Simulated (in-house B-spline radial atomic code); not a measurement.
## RPA and G0W0 on r2SCAN0: Mt IV (Mt3+)

Configuration [Rn] 5f14 6d5 7s1, highest spin, mean-field start r2SCAN0. Computed with a B-spline radial code for spherical atoms: all electrons, scalar-relativistic (spin-free one-electron X2C), finite nucleus, each spin shell either full or empty, empty states to l = 9 with an (l + 1/2)⁻⁴ tail; G0W0 by contour deformation at full frequency.

The configuration is carried over from the isoelectronic series.

Without the two-electron picture change, the correlation of inner shells comes somewhat too large for so heavy an element.

RPA overbinds a lone outer s electron by self-correlation, and G0W0 tends to as well.

Command:
```bash
python run_gw.py task.json out
```
Settings (radii: box in bohr, nucleus in fm):
```
Z                        109
electrons                106
configuration            [Rn] 5f14 6d5 7s1
hamiltonian              x2c
method                   r2scan0
lmax                     9
rms_radius               6.01962
spin_polarised           True
box_radius               14.14
intervals                67
ion_configuration        [Rn] 5f14 6d5
```

Run time, properties included: 20 s on 1 thread of Arm Neoverse V1, with other jobs on the host.

Energies (hartree):

| term | value |
| --- | --- |
| mean-field total | -43680.32901 |
| Hartree-Fock functional on these orbitals | -43669.19482 |
| direct second order | -11.409 |
| second-order exchange | 2.7618 |
| SOSEX correction | 2.6256 |

(1) What is the RPA correlation energy, and what remains with SOSEX?

Quasi-particle levels (eV):

| level | occupied | mean field | Σx - vxc | Σc | QP weight | G0W0 |
| --- | --- | --- | --- | --- | --- | --- |
| 7s up | yes | -37.36 | -2.32 | ? | ? | ? |
| 6d up | yes | -39.37 | -4.00 | -0.41 | 0.953 | -43.78 |
| 6p down | yes | -85.33 | -5.40 | 0.18 | 0.930 | -90.56 |
| 5f down | yes | -86.13 | -9.32 | 3.26 | 0.910 | -92.18 |
| 6d down | no | -30.57 | 5.98 | -3.24 | 0.953 | -27.828 |

G0W0 = mean field + (Σx - vxc) + Σc, with Σc (partial-wave tail included) taken at the quasi-particle energy. Only the outer levels were computed.

(2) Where does G0W0 put 7s up?

(3) What does it cost to remove one electron (to [Rn] 5f14 6d5) by differences of total energies, each species on its own start (correlation terms add to the Hartree-Fock functional)?

Answers

(1) RPA gives -10.124 hartree (-2.6 eV per electron); RPA + SOSEX gives -7.4988, and the second-order doubles -8.6471 hartree (no singles). RPA lacks exchange-type terms and so overcorrelates at short range.

(2) At -41.13 eV, with Σc = -1.46 eV and a quasi-particle weight of 0.966.

(3) r2SCAN0 40.51 eV, Hartree-Fock functional 39.24 eV, + RPA 40.84 eV, + RPA + SOSEX 40.31 eV, + second order 41.33 eV.
